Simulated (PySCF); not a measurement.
Computed vibrations of [Ra(H2O)5]2+

[Ra(H2O)5]2+ (singlet). PySCF 2.14.0, RKS PBE0, Ra CRENBL with ECP78, O def2-SVP, H def2-SVP; non-relativistic Hamiltonian with scalar-relativistic core potentials where named; density fitting; no spin-orbit coupling. Central differences of gradients.

```xyz
16

Ra    0.0023    0.0000    0.0000
O     0.0274    0.0275    2.8043
H    -0.4210    0.6351    3.4113
H     0.4486   -0.6124    3.3969
O     0.0274   -0.0275   -2.8043
H    -0.4210   -0.6351   -3.4113
H     0.4486    0.6124   -3.3969
O     2.7836    0.0000    0.0000
H     3.3834   -0.4336   -0.6255
H     3.3834    0.4336    0.6255
O    -1.4317    2.3866   -0.0283
H    -1.1222    3.2843    0.1650
H    -2.3528    2.5198   -0.2990
O    -1.4317   -2.3866    0.0283
H    -2.3528   -2.5198    0.2990
H    -1.1222   -3.2843   -0.1650
```

Run from Python with OMP_NUM_THREADS=4. Where DIIS fails, smearing, a level shift and second-order steps follow.
It took 4.9 min on 4 threads of AMD EPYC 7R43 64-Core Processor (Zen 3), with other jobs on the host.

(1) What are the harmonic wavenumbers and infrared intensities?

(2) Is this a minimum?

Results:

(1) Modes are labelled in C2; negative numbers are unstable modes, those under 60 cm⁻¹ near the noise; a finer grid moves soft modes by up to 10 cm⁻¹.
| cm⁻¹ | km/mol | symmetry |
| --- | --- | --- |
| 25 | 2.6 | a |
| 26 | 3.9 | b |
| 32 | 1.5 | b |
| 38 | 1.1 | a |
| 46 | 3.7 | b |
| 55 | 0.3 | b |
| 57 | 1.6 | a |
| 62 | 2.1 | a |
| 62 | 0.2 | b |
| 116 | 0.1 | a |
| 138 | 0.3 | b |
| 158 | 0.0 | a |
| 216 | 0.0 | a |
| 220 | 4.8 | b |
| 228 | 3.4 | b |
| 229 | 2.9 | a |
| 232 | 0.1 | a |
| 405 | 4.2 | b |
| 409 | 1.5 | a |
| 426 | 3.4 | b |
| 428 | 28.5 | b |
| 432 | 3.9 | a |
| 463 | 497.1 | b |
| 466 | 548.2 | a |
| 480 | 468.5 | b |
| 482 | 57.0 | a |
| 488 | 319.0 | b |
| 1669 | 176.9 | b |
| 1669 | 5.9 | a |
| 1670 | 115.1 | a |
| 1671 | 127.7 | b |
| 1674 | 12.5 | a |
| 3811 | 205.0 | b |
| 3812 | 126.4 | a |
| 3813 | 91.0 | a |
| 3817 | 265.5 | b |
| 3818 | 0.0 | a |
| 3880 | 77.2 | b |
| 3881 | 227.7 | a |
| 3883 | 221.4 | b |
| 3887 | 122.2 | a |
| 3887 | 249.6 | b |

(2) Yes, within the noise of the softest modes. Ideal gas at 298.15 K and 1 bar: S = 604.5 J/(mol K), Cp = 227.5 J/(mol K), H − H(0 K) = 49.1 kJ/mol (rigid rotor, harmonic modes, spin degeneracy alone; the modes under 60 cm⁻¹ make these uncertain).
